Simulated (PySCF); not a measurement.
The vertical singlet excitations below were computed for one of the candidates. Level of theory: TDDFT CAM-B3LYP/def2-SVPD, vertical, gas phase, core orbitals frozen in the response in PySCF. Geometries: GFN2-xTB, one conformer each.

```tsv
state	E (eV)	f
S1	4.27	0.128
S2	4.39	0.067
S3	4.61	0.026
S4	4.75	0.0001
S5	5.34	0.0074
S6	5.43	0.250
S7	5.46	0.010
S8	5.73	0.0010
```

Question: Which candidate is it? All have the formula C6H8P2.
A. `C#CC/P=P\CC=C`
B. `Pc1ccccc1P`
C. `CCc1cpccp1`

Answer: C. Its S1 lies at 4.27 eV; the nearest of the others has S1 at 4.88 eV. S1 is HOMO→LUMO (68%), HOMO→LUMO+1 (14%). Löwdin shares by element: HOMO phosphorus 50%, carbon 25% or more (atoms not listed hold the other 26%); LUMO phosphorus 57%, carbon 20% or more (atoms not listed hold the other 23%). At the same level the other candidates give, for their lowest levels:
- `C#CC/P=P\CC=C`: 3.50 eV (f 0.000); 3.59 eV (f 0.013); 4.30 eV (f 0.157); 4.99 eV (f 0.017); 5.40 eV (f 0.000); T1 2.00 eV; HOMO -8.14, LUMO -1.49 eV
- `Pc1ccccc1P`: 4.88 eV (f 0.009); 5.06 eV (f 0.017); 5.72 eV (f 0.118); 5.92 eV (f 0.232); 6.13 eV (f 0.030); T1 3.83 eV; HOMO -7.65, LUMO 0.25 eV

Conformer computed: `[CH3:1][CH2:2][c:3]1[cH:4][p:5][cH:6][cH:7][p:8]1`: C1–C2–C3–C4 88°.
Triplets come from the Tamm–Dancoff approximation.

Time and hardware: 3 timed runs behind this (TDDFT CAM-B3LYP/def2-SVPD; inputs of 16 atoms) took 54 s to 4 min of wall time each, on one thread of Arm Neoverse V1 or Intel Xeon at 2.5 GHz (where recorded). Some hosts were shared, so the times are rough.
